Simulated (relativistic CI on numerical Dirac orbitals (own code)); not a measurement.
## Energy levels of Fm IX

These numbers are calculated, not measured: Dirac-Coulomb-Breit CI, KLI orbitals optimised for each configuration, QED by a radiative potential, unscaled Slater integrals (own radial code, finite nucleus).

CI space (outside the closed core [Xe] 4f14 5d10): 5f⁶6s²6p⁶, 5f⁸6s²6p⁴, 5f⁵6s²6p⁶6d, 5f⁸6p⁶, 5f⁷6s6p⁶, 5f⁵6s²6p⁶7s, 5f⁴6s²6p⁶7s², 5f⁵6s²6p⁶7d. Levels of other configurations are missing.

The lowest level is 5f⁶6s²6p⁶ ⁵D0, with 42 % of that term; Hund's rules for 5f⁶6s²6p⁶ give ⁷F with J = 0, of which the calculation keeps J, while another term leads.

| No. | Configuration | Term | J | E (cm⁻¹) | % | Landé g | jj configuration (%) |
| --- | --- | --- | --- | --- | --- | --- | --- |
| 1 | 5f⁶6s²6p⁶ | ⁵D | 0 | 0.0 | 42 |  | 5f5/2^6 (75) |
| 2 | 5f⁶6s²6p⁶ | ⁷F | 1 | 8613.3 | 52 | 1.498 | 5f5/2^5 5f7/2 (76) |
| 3 | 5f⁶6s²6p⁶ | ⁷F | 2 | 15546.3 | 68 | 1.471 | 5f5/2^4 5f7/2^2 (55) |
| 4 | 5f⁶6s²6p⁶ | ⁷F | 3 | 20847.1 | 73 | 1.452 | 5f5/2^4 5f7/2^2 (43) |
| 5 | 5f⁶6s²6p⁶ | ⁷F | 4 | 24975.1 | 72 | 1.439 | 5f5/2^4 5f7/2^2 (38) |
| 6 | 5f⁶6s²6p⁶ | ⁷F | 0 | 27085.4 | 55 |  | 5f5/2^4 5f7/2^2 (56) |
| 7 | 5f⁶6s²6p⁶ | ⁷F | 5 | 27935.7 | 63 | 1.419 | 5f5/2^4 5f7/2^2 (37) |
| 8 | 5f⁶6s²6p⁶ | ⁷F | 6 | 28342.3 | 39 | 1.327 | 5f5/2^5 5f7/2 (43) |
| 9 | 5f⁸(7F)6p⁴(3P) | ⁹G | 8 | 28969.0 | 57 | 1.433 | 5f5/2^5 5f7/2^3 6p3/2^2 (41) |
| 10 | 5f⁸(7F)6p⁴(3P) | ⁹F | 7 | 35835.3 | 34 | 1.478 | 5f5/2^5 5f7/2^3 6p3/2^2 (43) |
| 11 | 5f⁶6s²6p⁶ | ⁷F | 1 | 37382.6 | 35 | 1.419 | 5f5/2^4 5f7/2^2 (38) |
| 12 | 5f⁶6s²6p⁶ | ⁵L | 6 | 37606.1 | 23 | 1.081 | 5f5/2^5 5f7/2 (38) |
| 13 | 5f⁸(5D)6p⁴(3P) | ⁷F | 6 | 38057.9 | 35 | 1.417 | 5f7/2^2 6p3/2^2 (40) |
| 14 | 5f⁸(7F)6p⁴(3P) | ⁹F | 6 | 40740.2 | 27 | 1.413 | 5f5/2^5 5f7/2^3 6p3/2^2 (30) |
| 15 | 5f⁸(7F)6p⁴(3P) | ⁹F | 5 | 43101.6 | 35 | 1.549 | 5f5/2^5 5f7/2^3 6p3/2^2 (34) |
| 16 | 5f⁶6s²6p⁶ | ³F | 2 | 43168.6 | 32 | 0.765 | 5f5/2^5 5f7/2 (47) |
| 17 | 5f⁶6s²6p⁶ | ⁵H | 3 | 45265.1 | 24 | 0.889 | 5f5/2^5 5f7/2 (49) |
| 18 | 5f⁸(7F)6p⁴(3P) | ⁹D | 4 | 45376.0 | 26 | 1.650 | 5f5/2^5 5f7/2^3 6p3/2^2 (33) |
| 19 | 5f⁸(7F)6p⁴(3P) | ⁷G | 7 | 45623.4 | 32 | 1.374 | 5f5/2^5 5f7/2^3 6p3/2^2 (35) |
| 20 | 5f⁶6s²6p⁶ | ⁵D | 2 | 46225.2 | 56 | 1.370 | 5f5/2^4 5f7/2^2 (52) |
| 21 | 5f⁶6s²6p⁶ | ⁵H | 5 | 47288.4 | 17 | 1.053 | 5f5/2^4 5f7/2^2 (41) |
| 22 | 5f⁸(7F)6p⁴(3P) | ⁹D | 3 | 47460.3 | 37 | 1.869 | 5f5/2^4 5f7/2^4 6p3/2^2 (35) |
| 23 | 5f⁶6s²6p⁶ | ⁵L | 7 | 47662.4 | 48 | 1.010 | 5f5/2^4 5f7/2^2 (81) |
| 24 | 5f⁶6s²6p⁶ | ⁵H | 4 | 47809.4 | 18 | 1.046 | 5f5/2^5 5f7/2 (35) |
| 25 | 5f⁸6s²6p⁴ | ⁷F | 4 | 48695.9 | 14 | 1.375 | 5f7/2^2 6p3/2^2 (35) |
| 26 | 5f⁸(7F)6p⁴(3P) | ⁹D | 2 | 48806.4 | 45 | 2.368 | 5f5/2^4 5f7/2^4 6p3/2^2 (37) |
| 27 | 5f⁸(7F)6p⁴(3P) | ⁷F | 5 | 49582.0 | 26 | 1.441 | 5f5/2^5 5f7/2^3 6p3/2^2 (51) |
| 28 | 5f⁶6s²6p⁶ | ⁵L | 6 | 51296.1 | 28 | 1.090 | 5f5/2^4 5f7/2^2 (38) |
| 29 | 5f⁶6s²6p⁶ | ⁵D | 3 | 52560.9 | 36 | 1.230 | 5f5/2^4 5f7/2^2 (52) |
| 30 | 5f⁶6s²6p⁶ | ⁵L | 8 | 53353.2 | 55 | 1.052 | 5f5/2^4 5f7/2^2 (59) |
| 31 | 5f⁸(7F)6p⁴(1D) | ⁷F | 3 | 54061.8 | 20 | 1.544 | 5f5/2^5 5f7/2^3 6p3/2^2 (41) |
| 32 | 5f⁶6s²6p⁶ | ⁵G | 4 | 54469.7 | 28 | 1.130 | 5f5/2^4 5f7/2^2 (44) |
| 33 | 5f⁶6s²6p⁶ | ⁵L | 10 | 54701.7 | 37 | 1.101 | 5f5/2^4 5f7/2^2 (77) |
| 34 | 5f⁸(7F)6p⁴(3P) | ⁵F | 5 | 54985.2 | 29 | 1.408 | 5f5/2^5 5f7/2^3 6p3/2^2 (39) |
| 35 | 5f⁶6s²6p⁶ | ⁵G | 2 | 55496.2 | 32 | 1.086 | 5f5/2^4 5f7/2^2 (53) |
| 36 | 5f⁶6s²6p⁶ | ⁵G | 5 | 55605.8 | 15 | 1.093 | 5f5/2^4 5f7/2^2 (44) |
| 37 | 5f⁶6s²6p⁶ | ⁵L | 9 | 56834.8 | 58 | 1.101 | 5f5/2^4 5f7/2^2 (48) |
| 38 | 5f⁶6s²6p⁶ | ⁵D | 0 | 57128.7 | 58 |  | 5f5/2^3 5f7/2^3 (47) |
| 39 | 5f⁸(7F)6p⁴(3P) | ⁷D | 2 | 57298.5 | 24 | 1.715 | 5f5/2^4 5f7/2^4 6p3/2^2 (31) |
| 40 | 5f⁶6s²6p⁶ | ⁵G | 3 | 58014.7 | 27 | 1.191 | 5f5/2^3 5f7/2^3 (35) |
| 41 | 5f⁶6s²6p⁶ | ⁵H | 7 | 59132.5 | 32 | 1.135 | 5f5/2^3 5f7/2^3 (60) |
| 42 | 5f⁶6s²6p⁶ | ⁵H | 4 | 59352.6 | 21 | 0.947 | 5f5/2^4 5f7/2^2 (65) |
| 43 | 5f⁸(7F)6p⁴(3P) | ⁵F | 4 | 59665.2 | 20 | 1.416 | 5f5/2^5 5f7/2^3 6p3/2^2 (39) |
| 44 | 5f⁸(5D)6p⁴(3P) | ⁷F | 6 | 59952.0 | 20 | 1.298 | 5f7/2^2 6p3/2^2 (32) |
| 45 | 5f⁸(7F)6p⁴(3P) | ⁷D | 1 | 59966.7 | 39 | 2.624 | 5f5/2^5 5f7/2^3 6p3/2^2 (37) |
| 46 | 5f⁶6s²6p⁶ | ⁵H | 3 | 60342.6 | 23 | 0.968 | 5f5/2^3 5f7/2^3 (45) |
| 47 | 5f⁶6s²6p⁶ | ⁵K | 6 | 60396.6 | 18 | 1.150 | 5f5/2^4 5f7/2^2 (45) |
| 48 | 5f⁶6s²6p⁶ | ⁵I | 5 | 60741.9 | 29 | 1.061 | 5f5/2^4 5f7/2^2 (64) |
| 49 | 5f⁸(3H)6p⁴(3P) | ⁵I | 8 | 61283.4 | 25 | 1.232 | 5f7/2^2 6p3/2^2 (56) |
| 50 | 5f⁶6s²6p⁶ | ⁵G | 4 | 61422.8 | 26 | 1.078 | 5f5/2^4 5f7/2^2 (47) |
| 51 | 5f⁶6s²6p⁶ | ⁵K | 5 | 61455.9 | 33 | 1.008 | 5f5/2^4 5f7/2^2 (46) |
| 52 | 5f⁸(7F)6p⁴(3P) | ⁷G | 6 | 61499.8 | 24 | 1.350 | 5f5/2^5 5f7/2^3 6p3/2^2 (45) |
| 53 | 5f⁸(7F)6p⁴(3P) | ⁵F | 3 | 61624.0 | 19 | 1.214 | 5f5/2^5 5f7/2^3 6p3/2^2 (41) |
| 54 | 5f⁶6s²6p⁶ | ⁵F | 1 | 62035.1 | 54 | 0.440 | 5f5/2^3 5f7/2^3 (49) |
| 55 | 5f⁸(5L)6p⁴(3P) | ⁷M | 12 | 63428.8 | 55 | 1.202 | 5f5/2^5 5f7/2^3 6p3/2^2 (60) |
| 56 | 5f⁸(7F)6p⁴(3P) | ⁵D | 4 | 63878.1 | 16 | 1.333 | 5f7/2^2 6p3/2^2 (37) |
| 57 | 5f⁸(5D)6p⁴(3P) | ⁵F | 5 | 64345.4 | 19 | 1.351 | 5f7/2^2 6p3/2^2 (41) |
| 58 | 5f⁶6s²6p⁶ | ⁵G | 2 | 65074.2 | 40 | 0.798 | 5f5/2^4 5f7/2^2 (41) |
| 59 | 5f⁶6s²6p⁶ | ⁵I | 6 | 65081.0 | 21 | 1.092 | 5f5/2^4 5f7/2^2 (64) |
| 60 | 5f⁶6s²6p⁶ | ⁵D | 4 | 65125.1 | 30 | 1.224 | 5f5/2^3 5f7/2^3 (42) |
| 61 | 5f⁶6s²6p⁶ | ³K | 8 | 65247.0 | 21 | 1.065 | 5f5/2^4 5f7/2^2 (58) |
| 62 | 5f⁸(7F)6p⁴(3P) | ⁷G | 7 | 65792.8 | 13 | 1.227 | 5f7/2^2 6p3/2^2 (36) |
| 63 | 5f⁸6s²6p⁴ | ⁷F | 6 | 65959.3 | 11 | 1.134 | 5f5/2^4 5f7/2^2 (29) |
| 64 | 5f⁸(7F)6p⁴(3P) | ⁵F | 2 | 66238.6 | 20 | 1.175 | 5f5/2^5 5f7/2^3 6p3/2^2 (44) |
| 65 | 5f⁶6s²6p⁶ | ⁵K | 7 | 66454.9 | 31 | 1.087 | 5f5/2^4 5f7/2^2 (51) |
| 66 | 5f⁶6s²6p⁶ | ⁵I | 8 | 66676.8 | 41 | 1.153 | 5f5/2^3 5f7/2^3 (46) |
| 67 | 5f⁶6s²6p⁶ | ⁵G | 2 | 66757.7 | 26 | 1.033 | 5f5/2^4 5f7/2^2 (46) |
| 68 | 5f⁸6s²6p⁴ | ⁷F | 6 | 67277.2 | 13 | 1.156 | 5f5/2^3 5f7/2^3 (27) |
| 69 | 5f⁶6s²6p⁶ | ⁵G | 3 | 67914.6 | 27 | 0.965 | 5f5/2^3 5f7/2^3 (43) |
| 70 | 5f⁶6s²6p⁶ | ³O | 10 | 67975.3 | 41 | 1.036 | 5f5/2^3 5f7/2^3 (69) |

Energies count from the lowest computed level. Percentages are summed over parent terms; the parents shown are those of the largest component, closed shells are left out there. Filled j subshells are mostly left out of the jj labels.

The mean weight of the leading LS term, summed over parents, in these 70 levels is 33 %, and that of the leading jj configuration (from the same eigenvectors) 46 %, so jj coupling describes them better and the LS labels are nominal.

At this charge configurations can still be misplaced by up to about 7 % of their energy. Terms inside the open d or f shell come out 10 to 20 % too wide with unscaled integrals. Levels and lines within the n = 5 or 6 shells can be off by up to 10 % or somewhat more, and those that change n by about 2 %, since core polarisation is missing. Levels that differ in their count of f electrons can be misplaced by several ten thousand cm⁻¹, since the correlation energy of f electrons is missing or only estimated; rates across such gaps can be off by orders of magnitude.

LS names give the leading component of a level, which can be under half, so a name can repeat, a term be missing and a line seem to break the LS rules.

Time and hardware: the run behind this took 27 s of wall time on one thread (processor not recorded).
